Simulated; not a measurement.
Consider the formal exchange of groups at a B–C bond: `B[CH2][GaH][CH3]` + `[F][GaH2]` → `[BH2][GaH][F]` + `[CH3][GaH][CH3]`.

Computed with an electronic-structure code on PBE0-D4/def2-TZVP structures; ΔE is electronic, products minus reactants. CCSD(T)/CBS adds triple-zeta CCSD(T) − MP2 to the extrapolated MP2 energy (def2 sets, frozen cores). DFT in def2-TZVPP. For Ga outer-core shells are correlated without core-valence functions, which leaves a few kJ/mol of doubt a bond. Scalar relativity is left out up to krypton. One conformer a species, not always the lowest.

(1) Is it downhill or uphill in electronic energy at CCSD(T)/CBS, and by how much? (Estimate.)

(2) What do these levels give: PBE-D4, r2SCAN-D4, r2SCAN, HF/def2-QZVPP, MP2/def2-QZVPP, HF/CBS(def2)? (Estimate.)

Largest T1 diagnostic among the species: 0.014.

Results:

(1) The program gave: Uphill: ΔE = +12.7 kcal/mol.

(2) The program gave: PBE-D4 13.9, r2SCAN-D4 14.3, r2SCAN 14.1, HF/def2-QZVPP 11.3, MP2/def2-QZVPP 14.5, HF/CBS(def2) 11.3 kcal/mol.

The D4 term adds +1.0 kcal/mol with B3LYP and +0.6 kcal/mol with PBE0; it sums over pairs of atoms, weighted by their polarisabilities, and B3LYP, whose exchange is more repulsive, gets the larger term. In def2-TZVPP, CCSD(T) changes the Hartree–Fock value by +2.3 kcal/mol (the triples alone add +0.8 kcal/mol) and MP2 changes it by +3.8 kcal/mol.

B3LYP here is the variant with VWN-RPA as its local correlation; programs differ in this.

Wall-clock times of runs on species here (4 to 12 atoms): PBE-D4/def2-TZVPP single point (4 runs), 1.4 to 2.6 s each on 2 to 4 threads; PBE0-D4/def2-TZVP vibrational analysis (3 runs), 27 to 84 s each on 2 threads. They ran on Arm Neoverse V1 or Arm Neoverse V2 (where recorded). Some hosts were shared with other jobs. The program was a development build.
